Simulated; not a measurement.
The numbers below are computed, except where a source is named.
How relativity changes the ionisation of the mendelevium ion Md+ ([Rn] 5f13 7s1) to Md2+ ([Rn] 5f13). Spin-unpolarised spherical Kohn-Sham, PBEsol, point nucleus unless stated (finite: rms radius 5.8921 fm), a radial shooting solver on a logarithmic mesh with Libxc functionals. A level marked "c x" has the speed of light scaled by that factor and shares open shells by 2j + 1; other Dirac levels either fill j = l - 1/2 first or share by 2j + 1.

| level | E(Md+) (hartree) | E(Md2+) (hartree) | IE (eV) | HOMO | <r> HOMO (bohr) |
|---|---|---|---|---|---|
| non-rel. | -32029.9282 | -32029.5492 | 10.314 | 7s | 4.142 |
| scalar-rel. | -35645.5103 | -35645.0440 | 12.688 | 7s | 3.432 |
| scalar-rel., finite nucleus | -35599.9766 | -35599.5116 | 12.653 | 7s | 3.440 |
| Dirac, 2j+1 shares | -35849.4031 | -35848.9359 | 12.714 | 7s1/2 | 3.433 |
| Dirac, low j first | -35849.4369 | -35848.9698 | 12.710 | 7s1/2 | 3.434 |
| Dirac, 2j+1 shares, finite nucleus | -35802.5723 | -35802.1063 | 12.679 | 7s1/2 | 3.441 |
| Dirac, c x 1.5 | -33416.2780 | -33415.8717 | 11.058 | 7s1/2 | 3.878 |
| Dirac, c x 10 | -32057.6166 | -32057.2371 | 10.328 | 7s1/2 | 4.137 |

NIST Atomic Spectra Database: 12.4 eV (semi-empirical). The relativistic part of the total energy of Md+ is -3773 hartree (Dirac, 2j+1 shares, finite nucleus), 12 % of the non-relativistic value. Spin polarisation and multiplet splitting of open shells are left out at every level.

Beside tabulated values, note that relativity, absent from the non-relativistic runs, is large for the heavy elements, and spin-unpolarised runs miss the spin-polarisation part of the exchange energy of open shells, and scalar-relativistic runs lack spin-orbit coupling.

Cost: 16 timed runs behind this took 0.18 to 0.33 s of wall time each (median 0.29 s), on one thread (processor not recorded).
